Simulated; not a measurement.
Sg+, configuration [Rn] 5f14 6d3 7s1 7d1 (not the ground configuration).

All-electron calculation, non-relativistic Kohn-Sham, r2SCAN, spin-polarised, spherical densities, point nucleus; open shells are filled with parallel spins first (spin-orbit coupling, left out, can overturn this in heavy ions); meta-GGA in the generalised Kohn-Sham scheme; relativity is left out, which matters for an element this heavy. Program: a radial shooting solver on a logarithmic mesh with Libxc functionals.

Energy parts (hartree):
total: -35929.6773
kinetic: 35923.4801
electron-nucleus: -85186.6997
Hartree: 13883.4897
exchange-correlation: -549.9474

Orbitals (lengths in bohr, moments of r in powers of bohr; <r^-3> diverges for s and p1/2; r(max) is where P^2 peaks):
\begin{tabular}{lrrrrrr}
orbital & occ. & eigenvalue (hartree) & <r> & r(max) & <r^-3> & <1/r> \\ \hline
1s down & 1 & -4959.115 & 0.01425 & 0.009469 & - & 105.4 \\
1s up & 1 & -4959.114 & 0.01425 & 0.009469 & - & 105.4 \\
2s up & 1 & -886.9431 & 0.05933 & 0.05101 & - & 25.16 \\
2s down & 1 & -886.9372 & 0.05933 & 0.05101 & - & 25.16 \\
2p up & 3 & -861.9309 & 0.04996 & 0.03943 & 43780 & 25.20 \\
2p down & 3 & -861.9266 & 0.04996 & 0.03943 & 43780 & 25.20 \\
3s up & 1 & -235.0057 & 0.1461 & 0.1366 & - & 10.04 \\
3s down & 1 & -235.0048 & 0.1461 & 0.1366 & - & 10.04 \\
3p up & 3 & -222.4095 & 0.1381 & 0.1277 & 10230 & 10.01 \\
3p down & 3 & -222.4086 & 0.1381 & 0.1277 & 10230 & 10.01 \\
3d up & 5 & -198.8913 & 0.1190 & 0.09901 & 1887 & 9.971 \\
3d down & 5 & -198.8885 & 0.1190 & 0.09902 & 1887 & 9.971 \\
4s up & 1 & -64.48506 & 0.3036 & 0.2923 & - & 4.689 \\
4s down & 1 & -64.48351 & 0.3036 & 0.2923 & - & 4.689 \\
4p up & 3 & -58.35327 & 0.3011 & 0.2880 & 2841 & 4.616 \\
4p down & 3 & -58.35111 & 0.3011 & 0.2880 & 2841 & 4.616 \\
4d up & 5 & -46.86204 & 0.2932 & 0.2742 & 490.2 & 4.480 \\
4d down & 5 & -46.85856 & 0.2932 & 0.2742 & 490.2 & 4.480 \\
4f up & 7 & -30.76794 & 0.2727 & 0.2269 & 135.8 & 4.287 \\
4f down & 7 & -30.76446 & 0.2727 & 0.2269 & 135.8 & 4.287 \\
5s up & 1 & -15.22033 & 0.6049 & 0.5804 & - & 2.261 \\
5s down & 1 & -15.21339 & 0.6050 & 0.5805 & - & 2.260 \\
5p up & 3 & -12.61224 & 0.6225 & 0.5915 & 750.5 & 2.174 \\
5p down & 3 & -12.60564 & 0.6226 & 0.5917 & 749.8 & 2.174 \\
5d up & 5 & -7.92385 & 0.6673 & 0.6166 & 113.7 & 1.988 \\
5d down & 5 & -7.91696 & 0.6671 & 0.6167 & 113.6 & 1.988 \\
6s up & 1 & -2.62257 & 1.336 & 1.220 & - & 0.9655 \\
6s down & 1 & -2.55828 & 1.324 & 1.214 & - & 0.9761 \\
5f up & 7 & -2.14259 & 0.8165 & 0.6795 & 21.33 & 1.593 \\
5f down & 7 & -2.12742 & 0.8117 & 0.6792 & 21.48 & 1.600 \\
6p up & 3 & -1.84744 & 1.473 & 1.315 & 120.6 & 0.8694 \\
6p down & 3 & -1.76780 & 1.452 & 1.305 & 125.7 & 0.8833 \\
6d up & 3 & -0.69724 & 1.979 & 1.640 & 10.69 & 0.6405 \\
6d down & 0 & -0.57449 & 1.928 & 1.601 & 11.73 & 0.6614 \\
7s up & 1 & -0.49430 & 3.270 & 2.933 & - & 0.3830 \\
7d up & 1 & -0.14769 & 6.234 & 5.553 & 0.9108 & 0.1978 \\
\end{tabular}

The highest occupied level is 7d up at -4.019 eV. The configuration is held as typed, so some empty levels lie below it. The density falls to 0.001 e/bohr^3 at r = 4.93 bohr. Summed over all electrons, <r^2> = 110.0 bohr^2, which gives a Langevin (diamagnetic) susceptibility term of -87.1 x 10^-6 cm^3/mol.

Run time: the run behind this took 0.27 s on one thread (processor not recorded).
